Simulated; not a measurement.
Ideal-gas functions of FH4N2Y, SMILES `[NH2][Y]([NH2])[F]` at 600 K and 1 bar, from a frequency run at PBE0-D4/def2-TZVP.

Molar mass 139.95 g/mol, point group C2v (symmetry number 2), electronic degeneracy 1, moments of inertia 118.092, 121.042, 239.134 u Å². Harmonic wavenumbers (cm⁻¹, unscaled): 60, 121, 129, 309, 328, 394, 448, 525, 535, 551, 575, 582, 1555, 1559, 3530, 3531, 3613, 3614.

Use S(trans) = R[1.5 ln M + 2.5 ln T − 1.1517]; rotational temperatures θ = 24.2544 K / I; S(rot) = R[ln(√π/σ · √(T³/θAθBθC)) + 1.5]; for each mode x = 1.438777 ν̃/T, S = R[x/(eˣ − 1) − ln(1 − e⁻ˣ)] and H = RT x/(eˣ − 1); 1 cm⁻¹ = 0.0119627 kJ/mol; R = 8.31446 J/(mol·K).

Task: By hand: the entropy, in J/(mol·K).

Result: Translation 185.0. Rotation: θ = 0.2054, 0.2004, 0.1014 K, giving 114.0. Vibration, mode by mode: 24.44, 18.63, 18.10, 10.99, 10.52, 9.09, 8.11, 6.93, 6.79, 6.58, 6.27, 6.19, 0.97, 0.96, 0.02, 0.02, 0.01, 0.01, in all 134.6. Electronic 0.0. Sum 433.6 J/(mol·K).

Task: By hand: H − E and G − E in kJ/mol, counted from the electronic energy.

Result: Zero-point energy ½ × 21959 × 0.0119627 = 131.3; thermal vibration 38.5; translation, rotation and pV give 4 RT = 20.0. H − E = 189.8 kJ/mol, and G − E = 189.8 − 600 × 433.6/1000 = -70.4 kJ/mol.

Vibration gives 31 % of the entropy, 61.2 J/(mol·K) of it from the modes under 150 cm⁻¹: soft modes count most, and the harmonic formula is weakest for them. The sum counts one conformer and one mirror image; others add a mixing term.

Wall times of runs on this molecule (8 atoms): PBE0-D4/def2-TZVP relaxation, 21 s; PBE0-D4/def2-TZVP vibrational analysis, 65 s. They ran on 4 threads (processor not recorded). The program was a development build.
